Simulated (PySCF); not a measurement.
Fr⁵⁸⁺: ionisation energy

Fr⁵⁸⁺ [Ar] 3d10 4s1 (2S) → Fr⁵⁹⁺ [Ar] 3d10 (1S), as a difference of total energies. Computed with PySCF 2.14 in an even-tempered Gaussian basis (18 s from 8.6 bohr⁻², ratio 2.5; 14 p from 11 bohr⁻², ratio 2.5; 7 d from 20 bohr⁻², ratio 2.5; 4 f from 49 bohr⁻², ratio 2.7; 4 g from 74 bohr⁻², ratio 2.7), with the spin-free X2C one-electron Hamiltonian (Gaussian nucleus). Correlated levels: outer shells: [Ne] frozen; virtual orbitals above 40 to 60 times the deepest correlated orbital energy dropped. The calculations carry no spin-orbit coupling.

```tsv
method	ionisation energy (eV)
UHF	3898.3
LDA	3907.4
PBE	3909.3
PBE0	3906.7
r2SCAN	3901.5
BP86	3907.7
r2SCAN0	3901.1
MP2 (outer shells)	3899.9
SCS-MP2 (outer shells)	3899.6
```

Breit and QED terms and the two-electron picture change are absent.

For comparison: 3907 ± 4 eV (semi-empirical (NIST evaluation); NIST Atomic Spectra Database, ionization energies).
